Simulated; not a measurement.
Question: These are the eigenvalues of the occupied orbitals of an atom or ion with whole-number occupations (Ry). Method: Dirac Kohn-Sham, LDA (Slater exchange, Perdew-Wang correlation), spin-unpolarised, spherical densities, finite nucleus; Fermi nuclear charge, rms radius of each element as measured or else 0.836 A^(1/3) + 0.57 fm; computed with a radial shooting solver on a logarithmic mesh with Libxc functionals.

| orbital | eigenvalue |
|---|---|
| 1s1/2 | -15121.90 |
| 2s1/2 | -3113.993 |
| 2p1/2 | -3045.590 |
| 2p3/2 | -2117.010 |
| 3s1/2 | -839.7667 |
| 3p1/2 | -803.9280 |
| 3p3/2 | -578.3771 |
| 3d3/2 | -519.7876 |
| 3d5/2 | -482.6173 |
| 4s1/2 | -243.1904 |
| 4p1/2 | -225.1097 |
| 4p3/2 | -160.2594 |
| 4d3/2 | -131.6021 |
| 4d5/2 | -121.4537 |
| 4f5/2 | -83.89660 |
| 4f7/2 | -80.88315 |
| 5s1/2 | -64.95601 |
| 5p1/2 | -56.66389 |
| 5p3/2 | -37.64719 |
| 5d3/2 | -25.44370 |
| 5d5/2 | -22.80745 |
| 6s1/2 | -12.69899 |
| 6p1/2 | -9.57144 |
| 5f5/2 | -8.27872 |
| 5f7/2 | -7.69418 |
| 6p3/2 | -5.32965 |
| 6d3/2 | -1.66989 |
| 6d5/2 | -1.30770 |
| 7s1/2 | -1.24185 |
| 7p1/2 | -0.55855 |
| 7p3/2 | -0.20459 |

Which element is it, and in what charge state? The configuration may be excited. Open shells, if any, fill j = l - 1/2 first.

Answer: Z = 115, moscovium, charge 0: Mc in [Rn] 5f14 6d10 7s2 7p3. The list shows which subshells hold electrons but not how many an open one holds; the 1s level, -7561 hartree, gives Z - s = 123.0 by -(Z - s)^2/2, which with screening and relativity narrows Z to a few neighbours, and the depths of the outer levels then fix element, charge and occupations together.

The calculation behind this took 0.3 s on one thread (processor not recorded).
